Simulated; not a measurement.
Program: an electronic-structure code.

input.yaml

```yaml
crystal:
  periodic: [false, false, false]
  atoms:
    - { symbol: Ge, position_ang: [-0.017228, -0.005645, 0.03258] }
    - { symbol: O, position_ang: [0.008701, -0.025651, 1.787489] }
    - { symbol: H, position_ang: [-0.868987, -0.259464, 2.148449] }
    - { symbol: F, position_ang: [1.612846, 0.012935, -0.524102] }
    - { symbol: F, position_ang: [-0.815773, 1.384051, -0.620004] }
    - { symbol: F, position_ang: [-0.82746, -1.387626, -0.625511] }
basis:
  gaussian: { orbitals: def2-SVP }
hamiltonian:
  xc: pbe
md:
  timestep: -0.5
  n_steps: 25
  ensemble: nve
  temperature: 50.0
  initial_velocities: maxwell_boltzmann
  seed: 245097
```

Run as:

```bash
$ dft run input.yaml --threads 1 --pin off --max-ram 2048MiB --backend cpu --events-out ev --progress --plain --runs-dir out
```

Does this input run?

The program refused the input.

```
Error: invalid value for `md.timestep`: must be finite and > 0; got -0.5 fs
```

Timing: the PBE/def2-SVP dynamics run behind this (6 atoms in its input) lasted 0.03 s of wall time on one thread of Arm Neoverse V1. The host was shared, and the program was a development build.
